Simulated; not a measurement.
CH8F2N2Si2 (`N[Si@H](F)C[Si@@H](N)F`), relaxed with RKS PBE0-D4/def2-TZVP from a GFN2-xTB geometry. The force threshold is 0.005 eV/Å; the program also tests the step.

Total charge 0; spin multiplicity 1.

Start:

```xyz
15

N     1.578    0.834    1.616
Si    1.337   -0.729    0.955
F     2.844   -1.251    0.680
C     0.426   -0.551   -0.693
Si   -1.062    0.605   -0.633
N    -2.269    0.032   -1.701
F    -1.615    0.652    0.902
H     2.286    0.956    2.322
H     0.772    1.396    1.824
H     0.783   -1.778    1.806
H     1.123   -0.177   -1.440
H     0.120   -1.538   -1.036
H    -0.816    2.011   -0.908
H    -3.169    0.477   -1.743
H    -2.337   -0.940   -1.950
```

| step | energy (eV) | largest force (eV/Å) | largest move (Å) |
| --- | --- | --- | --- |
| 1 | -25330.9274 | 1.123 | 0.000 |
| 2 | -25330.9965 | 0.389 | 0.076 |
| 3 | -25331.0122 | 0.129 | 0.061 |
| 4 | -25331.0163 | 0.101 | 0.046 |
| 5 | -25331.0189 | 0.087 | 0.056 |
| 6 (rejected) | -25330.9871 | 1.121 | 0.040 |
| 7 | -25331.0198 | 0.021 | 0.019 |
| 8 | -25331.0202 | 0.026 | 0.029 |
| 9 | -25331.0203 | 0.012 | 0.016 |
| 10 | -25331.0204 | 0.009 | 0.010 |
| 11 | -25331.0204 | 0.011 | 0.011 |
| 12 | -25331.0205 | 0.009 | 0.026 |
| 13 | -25331.0205 | 0.007 | 0.015 |
| 14 | -25331.0205 | 0.005 | 0.012 |
| 15 | -25331.0206 | 0.006 | 0.013 |
| 16 | -25331.0206 | 0.003 | 0.005 |

End:

```xyz
15

N     1.481    0.821    1.671
Si    1.402   -0.700    0.902
F     2.919   -1.084    0.553
C     0.403   -0.586   -0.661
Si   -1.041    0.576   -0.630
N    -2.267    0.034   -1.672
F    -1.524    0.677    0.912
H     2.207    0.996    2.349
H     0.622    1.281    1.931
H     0.909   -1.829    1.735
H     1.071   -0.251   -1.463
H     0.063   -1.592   -0.932
H    -0.707    1.968   -1.001
H    -3.036    0.628   -1.934
H    -2.502   -0.940   -1.760
```

It took 43 s on 2 threads of an AMD EPYC 7R13 on a shared host and a share of an NVIDIA H100 80 GB, with 0.93 GiB of host memory at the peak.
